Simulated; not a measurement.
Species: Re3+. Configuration: [Xe] 4f14 5d3 6p1 (not the ground configuration).

Method: scalar-relativistic Kohn-Sham, PBE, spin-polarised, spherical densities, finite nucleus; open shells are filled with parallel spins first (spin-orbit coupling, left out, can overturn this in heavy ions); Fermi nuclear charge, rms radius 5.3698 fm; computed with a radial shooting solver on a logarithmic mesh with Libxc functionals.

Energy parts (hartree):
| part | energy |
|---|---|
| total | -16687.1318 |
| kinetic | 18433.6137 |
| electron-nucleus | -41209.7969 |
| Hartree | 6418.3809 |
| exchange-correlation | -329.3295 |

Orbitals (lengths in bohr, moments of r in powers of bohr; r(90%) holds 90 % of the orbital's charge):
orbital  occ.  eigenvalue (hartree)   <1/r>  r(90%)      <r^2>       <r^4>
1s up       1             -2633.883   88.72  0.0329  0.0004480   5.459e-07
1s down     1             -2633.883   88.72  0.0329  0.0004480   5.459e-07
2s up       1             -457.7677   20.76   0.118   0.006877  0.00008169
2s down     1             -457.7606   20.76   0.118   0.006877  0.00008169
2p up       3             -399.7522   18.75   0.111   0.005708  0.00006453
2p down     3             -399.7463   18.75   0.111   0.005708  0.00006453
3s up       1             -106.9724   7.691   0.289    0.04457    0.002992
3s down     1             -106.9701   7.691   0.289    0.04457    0.002992
3p up       3             -89.85720   7.086   0.296    0.04539    0.003231
3p down     3             -89.85450   7.086   0.296    0.04539    0.003231
3d up       5             -70.42894   6.690   0.278    0.03764    0.002493
3d down     5             -70.42399   6.690   0.278    0.03764    0.002493
4s up       1             -23.34398   3.274   0.632     0.2191     0.06960
4s down     1             -23.33721   3.273   0.632     0.2191     0.06959
4p up       3             -17.72804   2.971   0.681     0.2497     0.09283
4p down     3             -17.72168   2.971   0.681     0.2497     0.09275
4d up       5             -10.67468   2.647   0.749     0.2896      0.1350
4d down     5             -10.66708   2.648   0.748     0.2893      0.1345
4f up       7              -2.84722   2.163   0.955     0.4183      0.3945
4f down     7              -2.83250   2.170   0.946     0.4119      0.3773
5s up       1              -4.43233   1.297    1.48      1.195       2.077
5s down     1              -4.36819   1.307    1.47      1.180       2.025
5p up       3              -3.01682   1.102    1.73      1.600       3.839
5p down     3              -2.93395   1.113    1.71      1.577       3.738
5d up       3              -1.39298  0.7892    2.45      3.043       15.16
5d down     0              -1.28850  0.7948    2.44      3.026       15.06
5f up       0              -0.43545  0.3201    5.69      16.37       426.6
6s up       0              -1.19853  0.5236    3.48      6.681       63.47
6s down     0              -1.09879  0.5218    3.47      6.676       63.40
6p up       1              -0.88223  0.4338    4.19      9.637       132.6

The highest occupied level is 6p up at -24.007 eV. The configuration is held as typed, so some empty levels lie below it. The electron density at the nucleus is 1.649e+06 e/bohr^3 (large components only). The density falls to 0.001 e/bohr^3 at r = 4.02 bohr. Spin moment in Bohr magnetons: 4. Summed over all electrons, <r^2> = 42.10 bohr^2, which gives a Langevin (diamagnetic) susceptibility term of -33.3 x 10^-6 cm^3/mol.

Timing: the run behind this took 0.24 s of wall time on one thread (processor not recorded).
